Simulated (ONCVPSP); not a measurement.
Plane-wave convergence, ONCV potential for Lr (Z = 103)

| Item | Value |
| --- | --- |
| Element | Lr |
| Generator | ONCVPSP 4.0.1 |
| Type | optimised norm-conserving Vanderbilt (ONCV) |
| Functional | PBE |
| Relativity | scalar-relativistic |
| Frozen core | [Rn] |
| Valence charge | 17 |
| Reference configuration | 5f13 6d1 7s2 7p1 |
| Partial waves | 7s: rc 2.30 bohr, ncon 4, nbas 6, qcut 2.6 1/bohr, 3 projectors, debl 3.1 Ha; 7p: rc 3.90 bohr, ncon 4, nbas 7, qcut 2 1/bohr, 3 projectors, debl 3.7 Ha; 6d: rc 2.45 bohr, ncon 4, nbas 7, qcut 4.1 1/bohr, 2 projectors, debl 3.1 Ha; 5f: rc 1.30 bohr, ncon 3, nbas 8, qcut 13 1/bohr, 2 projectors, debl 0.4 Ha |
| Local potential | polynomial inside 0.80 bohr (lpopt 5, dvloc0 4 Ha) |
| Core correction | Teter function fitted to the true core (icmod 2), fcfact 0.3 |

In the f channel the program set the typed energies aside and used -0.719, 0.250 Ha.

**Question.** For each optimised wave give the share of its norm inside rc, the residual kinetic energy above qcut (Ha) and the cutoffs (Ha) for errors of 10, 1, 0.1 and 0.01 mHa per electron.

**Answer.**

| wave | norm inside rc | residual KE | 10 mHa | 1 mHa | 0.1 mHa | 0.01 mHa |
| --- | --- | --- | --- | --- | --- | --- |
| 7s | 0.198 | 5.3e-03 | 2.0 | 12.6 | 16.2 | 25.7 |
| s projector 2 | 0.133 | 3.4e-01 | 19.7 | 23.7 | 32.9 | 47.7 |
| s projector 3 | 0.128 | 6.0e-01 | 18.4 | 22.5 | 33.9 | 56.9 |
| 7p | 0.314 | 4.0e-04 | 0.4 | 1.5 | 4.1 | 8.6 |
| p projector 2 | 0.151 | 6.0e-01 | 13.0 | 15.1 | 22.5 | 36.0 |
| p projector 3 | 0.134 | 1.6e+00 | 12.5 | 16.7 | 19.8 | 27.2 |
| 6d | 0.540 | 3.1e-04 | 5.6 | 7.5 | 11.9 | 25.3 |
| d projector 2 | 0.151 | 2.7e-03 | 7.3 | 9.5 | 16.6 | 26.9 |
| 5f | 0.825 | 2.4e-06 | 58.2 | 67.2 | 74.5 | 80.4 |
| f projector 2 | 0.005 | 3.5e-08 | 31.2 | 47.3 | 59.5 | 68.6 |

The occupied waves need 67 Ha and 75 Ha for 1 and 0.1 mHa. Rows with under 1 % of the norm inside rc give no meaningful cutoff. Note: ghosts flagged at negative energy: s at -1381.3 eV, s at -331.6 eV, s at -52.3 eV, p at -323.4 eV, f at -3890.1 eV; GHOST(+) flagged for d at 6.0 eV, p at 112.1 eV. A true bound ghost makes a file unfit for plane-wave use. Its largest configuration-test error is -542 meV.

Timing: the ONCVPSP run behind this took 6.2 s of wall time on one thread (processor not recorded).
